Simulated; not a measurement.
Calculated with an electronic-structure code (gas phase, PBE0-D4/def2-TZVP geometries, no zero-point term in ΔE). CCSD(T)/CBS is the MP2 limit (def2-TZVPP, def2-QZVPP) plus CCSD(T) − MP2 in def2-TZVPP, frozen cores. Functionals use def2-TZVPP. B3LYP here is the variant with VWN-RPA as its local correlation; programs differ in this. Each species was taken in one conformer, which may not be the lowest.

Consider the redistribution: `C[SiH2]C1C=N1` + `[CH3][Al]([SiH3])[Cl]` → `C[SiH2][Al]([CH3])[Cl]` + `[SiH3]C1C=N1`.

```tsv
level	ΔE (kJ/mol)	difference from CCSD(T)/CBS
PBE-D4	9.3	-0.6
r2SCAN-D4	10.5	0.6
PBE0-D4	9.5	-0.4
B3LYP-D4	9.3	-0.6
ωB97X-V	9.7	-0.2
ωB97M-V	10.0	0.1
PBE	9.1	-0.8
r2SCAN	10.5	0.6
PBE0	9.4	-0.5
SCS-MP2/def2-TZVPP	9.0	-0.9
CCSD(T)/def2-TZVPP	9.8	-0.1
HF/def2-QZVPP	9.3	-0.6
SCS-MP2/def2-QZVPP	9.1	-0.8
HF/CBS(def2)	9.3	-0.6
MP2/CBS(def2)	9.7	-0.2
CCSD/CBS(def2)	9.9	0.0
CCSD(T)/CBS	9.9	0
```

Largest T1 diagnostic among the species: 0.012.

CCSD(T)/CBS has its own doubt, a few kJ/mol and more with outer-core shells, so smaller differences from it don't rank the levels.

Wall-clock times of runs on species here: PBE0-D4/def2-TZVP vibrational analysis (3 runs), 76 s to 2.6 min each. They ran on 2 to 4 threads of Arm Neoverse V2 (where recorded). Some shared hosts; development build.
